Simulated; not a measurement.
**Relative stability**

Two relaxed structures of CH₃F₂Si (charge -1), closed shell (PBE0-D4/def2-TZVPD; forces vanish, vibrations not checked).

A:

```csv
atom,x (Å),y (Å),z (Å)
F1,0.5867,0.7437,-1.3709
C2,-0.1414,0.7590,-0.1428
Si3,-0.3275,-0.8681,0.8861
F4,-1.1011,-1.8649,-0.2339
H5,-1.1273,1.1751,-0.3943
H6,0.3619,1.4959,0.5023
H7,1.1229,-1.3371,0.6363
```

B:

```
atom    x (Å)    y (Å)    z (Å)
  F1  -0.3851   1.7177  -1.6111
  C2   0.1397   1.0414  -0.4793
 Si3   0.1137  -0.7079  -0.3346
  F4  -1.2247  -1.6658  -0.0556
  H5   0.1348   1.7144   0.3778
  H6   0.5968  -1.4051  -1.5761
  H7   0.9667  -1.0481   0.8522
```

Computed with an electronic-structure code (basis: def2-TZVPPD); correlated methods freeze the cores. B3LYP uses VWN-RPA correlation.

(1) Which structure is lower at CCSD(T), and by how much? (Judge from chemistry; the value comes from the calculation.)

T1 diagnostic: at most 0.015.

Answers

(1) Computed: A, by 10.64 kcal/mol (electronic energy, against the other). By their contacts, A is CH₃F₂Si ([F][CH2][SiH][F]), total charge -1 and B is CH₃F₂Si ([F][CH][SiH2][F]), total charge -1.

All methods give the same order:

| method | E(B) − E(A) (kcal/mol) |
| --- | --- |
| PBE-D4 | 10.94 |
| r2SCAN-D4 | 9.98 |
| PBE0-D4 | 11.25 |
| B3LYP-D4 | 10.72 |
| wB97M-V | 10.78 |
| HF | 12.29 |
| MP2 | 8.71 |
| CCSD | 11.18 |
| CCSD(T) | 10.64 |

Labels in which every atom is bracketed show which atoms are joined, not bond orders.

For scale, one of the runs: CCSD(T)/def2-TZVPPD, 216 basis functions, launched by `dft run in.yaml --threads 2 --pin off --events-out ev --progress --plain --max-ram 4352MiB`. The run took 2.5 min on 2 CPU threads of an Arm Neoverse V1 (shared host), with 3.3 GiB of host memory at its peak.
